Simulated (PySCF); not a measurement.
C2H7GeNO.
Structure used (PBE0-D3(BJ)/def2-SVP), in Å, numbered top down from 1:
```
atom  x, y, z in Å
C1    -1.9133    0.1928    0.5573
Ge2   -0.5067   -0.2290   -0.7149
C3     1.1787   -0.2897    0.3610
N4     2.3078    0.2201   -0.1886
O5     1.1429   -0.7933    1.4657
H6    -2.9111   -0.0094    0.1441
H7    -1.8559    1.2492    0.8554
H8    -1.7529   -0.4309    1.4486
H9    -0.4115    0.8052   -1.8629
H10   -0.7084   -1.6240   -1.3363
H11    3.1676    0.2015    0.3504
H12    2.3022    0.6789   -1.0881
```

Level of theory: PySCF 2.14.0, PBE0-D3(BJ)/def2-SVP geometry optimisation, gas phase.

Take the most abundant isotopes and a rigid rotor. The values belong to one conformer with, in the numbering `[CH3:1][GeH2:2][C:3]([NH2:4])=[O:5]`, C1–Ge2–C3–N4 -141°, Ge2–C3–N4–H 180° and 4°.

Q: Give the principal moments of inertia and the rotational constants in cm⁻¹.

A: Ia = 89.92, Ib = 230.87, Ic = 291.69 u·Å²; 505379 MHz·u·Å²/I gives 5620, 2189 and 1733 MHz, that is A = 0.18748, B = 0.07302, C = 0.05779 cm⁻¹.

Q: What kind of rotor is it?

A: An asymmetric top; Ray's κ = -0.765.

Q: Is it planar, by Δ = Ic − Ia − Ib?

A: Not planar: Δ = Ic − Ia − Ib = -29.10 u·Å². For a rigid frame Δ = −2 Σ m c², so Σ m c² = 14.55 u·Å² lies off the ab plane: 6.45 from hydrogen and 8.10 from heavier atoms. The atom farthest from that plane is 1.60 Å away.

Q: Give the other two planar moments, Paa and Pbb, and the rms extents of the mass along the axes.

A: Paa = Σ m a² = (Ib + Ic − Ia)/2 = 216.32 and Pbb = Σ m b² = (Ia + Ic − Ib)/2 = 75.37 u·Å². With the mass M = 134.97 u, the rms extents √(P/M) along a, b and c are 1.27, 0.75, 0.33 Å.

Q: List the rotational levels J(Ka,Kc) to J = 5 (MHz).

A: Above 0(0,0):
J = 1: 1(0,1) 3922, 1(1,1) 7353, 1(1,0) 7809
J = 2: 2(0,2) 11722, 2(1,2) 14740, 2(1,1) 16109, 2(2,1) 26403, 2(2,0) 26446
J = 3: 3(0,3) 23319, 3(1,3) 25794, 3(1,2) 28531, 3(2,2) 38168, 3(2,1) 38378, 3(3,1) 56492, 3(3,0) 56494
J = 4: 4(0,4) 38600, 4(1,4) 40490, 4(1,3) 45037, 4(2,3) 53821, 4(2,2) 54437, 4(3,2) 72256, 4(3,1) 72273, 4(4,1) 97803, 4(4,0) 97803
J = 5: 5(0,5) 57450, 5(1,5) 58795, 5(1,4) 65572, 5(2,4) 73335, 5(2,3) 74708, 5(3,3) 91986, 5(3,2) 92055, 5(4,2) 117505, 5(4,1) 117507, 5(5,1) 150354, 5(5,0) 150354

Q: Which types of transition are allowed, and where do some lines up to J = 2 fall?

A: The dipole components are |μa| = 0.21 D, |μb| = 2.64 D, |μc| = 1.42 D. Intensities carry the squares of the components, which stand as 0.01 : 1.00 : 0.29 (a : b : c). Some lines, for components of 0.1 D or more:

| type | branch | J(Ka,Kc) | MHz | lower level (cm⁻¹) |
| --- | --- | --- | --- | --- |
| a | Q | 1(1,0) ← 1(1,1) | 456 | 0.245 |
| a | Q | 2(1,1) ← 2(1,2) | 1369 | 0.492 |
| c | Q | 2(1,2) ← 2(0,2) | 3018 | 0.391 |
| c | Q | 1(1,1) ← 1(0,1) | 3431 | 0.131 |
| b | Q | 1(1,0) ← 1(0,1) | 3888 | 0.131 |
| b | R | 2(0,2) ← 1(1,1) | 4369 | 0.245 |
| b | R | 1(1,1) ← 0(0,0) | 7353 | 0.000 |
| a | R | 2(1,2) ← 1(1,1) | 7387 | 0.245 |
| a | R | 2(0,2) ← 1(0,1) | 7801 | 0.131 |
| c | R | 1(1,0) ← 0(0,0) | 7809 | 0.000 |
| a | R | 2(1,1) ← 1(1,0) | 8300 | 0.260 |
| c | Q | 2(2,1) ← 2(1,1) | 10294 | 0.537 |
| b | Q | 2(2,0) ← 2(1,1) | 10337 | 0.537 |
| b | R | 2(1,2) ← 1(0,1) | 10818 | 0.131 |
| b | Q | 2(2,1) ← 2(1,2) | 11664 | 0.492 |
| c | R | 2(1,1) ← 1(0,1) | 12187 | 0.131 |
| b | R | 2(2,1) ← 1(1,0) | 18594 | 0.260 |
| c | R | 2(2,0) ← 1(1,0) | 18636 | 0.260 |
| b | R | 2(2,0) ← 1(1,1) | 19093 | 0.245 |

Stationary, but not proved a minimum. Zero-point vibration and centrifugal distortion are left out. A rigid rotor knows nothing of internal rotation, which can split or shift real lines. Quadrupole hyperfine structure (14N) is left out.

The PBE0-D3(BJ)/def2-SVP geometry optimisation behind this (12 atoms in its input) took 62 s (wall time) on one thread of Arm Neoverse V2, with a peak memory of 0.52 GiB. The host was shared with other jobs.
